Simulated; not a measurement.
Reactions of CH7PSi (`C[SiH2]P`).

Program: an electronic-structure code. Geometries: PBE0-D4/def2-TZVP. ΔE: electronic, gas phase. CCSD(T)/CBS is the MP2 limit (def2-TZVPP, def2-QZVPP) plus CCSD(T) − MP2 in def2-TZVPP, frozen cores. This one scheme is used for every species. For Se outer-core shells are correlated without core-valence functions, which leaves a few kJ/mol of doubt a bond. Scalar relativity is left out up to krypton. Each species was taken in one conformer, which may not be the lowest.

(1) Order these by ΔE at CCSD(T)/CBS, lowest first. (Estimate.)
A. `C[SiH2]P` + `OB(F)F` → `FB(F)OP` + `C[SiH3]`
B. `C[SiH2]P` + `BN[SiH](C)C` → `C[SiH](C)NP` + `B[SiH2]C`
C. `C[SiH2]P` + `CC` → `CC[SiH2]P` + CH₄
D. `C[SiH2]P` + `BN[SiH](C)C` → `BN([SiH2]C)[SiH](C)C` + PH₃
E. `C[SiH2]P` + `CC1C=C1F` → `C[SiH](F)P` + `CC1C=C1`
F. `C[SiH2]P` + `O[SiH2]O[SiH](F)F` → `C[SiH2][SiH](F)F` + `O[SiH2]OP`
G. `C[SiH2]P` + H₂Se → `P[SiH2][SeH]` + CH₄

Largest T1 diagnostic: 0.013, for `FB(F)OP`.

Results:

(1) E (-233.9 kJ/mol), G (-71.4 kJ/mol), D (-29.7 kJ/mol), C (+1.0 kJ/mol), A (+51.1 kJ/mol), F (+190.8 kJ/mol), B (+205.2 kJ/mol).

Wall times of runs on species here: PBE0-D4/def2-TZVP vibrational analysis (17 runs), 1.7 s to 3.4 min each. They ran on 2 to 4 threads of various AMD EPYC, Arm Neoverse and Intel Xeon processors (where recorded). Some shared hosts; development build.
